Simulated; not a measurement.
A nudged elastic band was laid between two geometries of FGeH3 + H4Si (10 atoms, charge 0, multiplicity 1).

Level of theory: RKS PBE-D4/def2-SVP.

```yaml
movable_images: 5
climbing_image: yes
spring: 5.0 eV/Å²
optimiser: quadratic models (default)
start_path: through a guess of the saddle point
force_threshold: 0.05 eV/Å
iteration_limit: 60
end_points: relaxed
```

First end point:

```xyz
10
Properties=species:S:1:pos:R:3
Ge 0.544 -0.042 -0.249
F 0.881 -0.004 1.482
H 1.917 0.105 -0.950
H -0.389 1.159 -0.555
H -0.126 -1.406 -0.550
Si -3.063 0.038 1.405
H -3.134 -0.850 0.192
H -4.027 -0.460 2.445
H -3.424 1.441 1.004
H -1.666 0.018 1.957
```

Last end point:

```xyz
10
Properties=species:S:1:pos:R:3
Ge -0.398 -0.085 -0.491
F -0.145 0.015 2.659
H 0.662 0.950 -0.053
H -0.643 0.061 -2.018
H 0.137 -1.515 -0.226
Si -2.447 0.243 0.702
H -3.654 -0.061 -0.144
H -2.505 -0.727 1.869
H -2.568 1.632 1.256
H -0.925 -0.513 2.629
```

**Question.** Which bonds break or form, and what moves?

**Answer.** Bonds broken: Ge1–F2, Si6–H10. Bonds formed: Ge1–Si6, F2–H10. FGeH3 + H4Si becomes FH + GeH6Si.

**Question.** What energy profile does the band end with?

**Answer.** The run converged. The highest image is number 2 of 0 to 6, 180.8 kJ/mol above the first end and 155.1 kJ/mol above the last; the last end lies 25.7 kJ/mol above the first. Neighbouring images differ by up to 1.6 eV, so the band resolves the path poorly. A vibrational analysis at the climbing image gives one clearly imaginary mode, 876i cm⁻¹: a first-order saddle point. The orbitals stay closed-shell, which can raise the energy where a bond breaks towards radicals; this wasn't checked here.

```csv
image,path coordinate (Å),energy (kJ/mol),Ge1–F2 (Å),Si6–H10 (Å),Ge1–Si6 (Å)
0,0.00,0.0,1.76,1.50,3.97
1,1.13,23.9,1.78,1.50,3.40
2,2.26,180.8,2.09,1.85,2.80
3,3.09,96.1,2.62,2.20,2.51
4,3.91,45.4,3.00,2.46,2.41
5,4.74,28.3,3.16,2.59,2.39
6,5.57,25.7,3.16,2.57,2.39
```

**Question.** What is the geometry of the highest image?

**Answer.** 
```xyz
10
Properties=species:S:1:pos:R:3
Ge -0.106 -0.050 -0.136
F 0.291 -0.202 1.908
H 1.365 0.435 -0.218
H -0.948 0.942 -0.997
H -0.275 -1.515 -0.589
Si -2.591 0.092 1.137
H -3.151 -0.651 -0.050
H -3.248 -0.472 2.377
H -2.967 1.545 1.011
H -0.856 -0.124 1.740
```

The band took 14 iterations and about 3 core-minutes.

Run time: 100 s on 2 threads of Arm Neoverse V2 (shared host), peak memory 0.14 GiB.
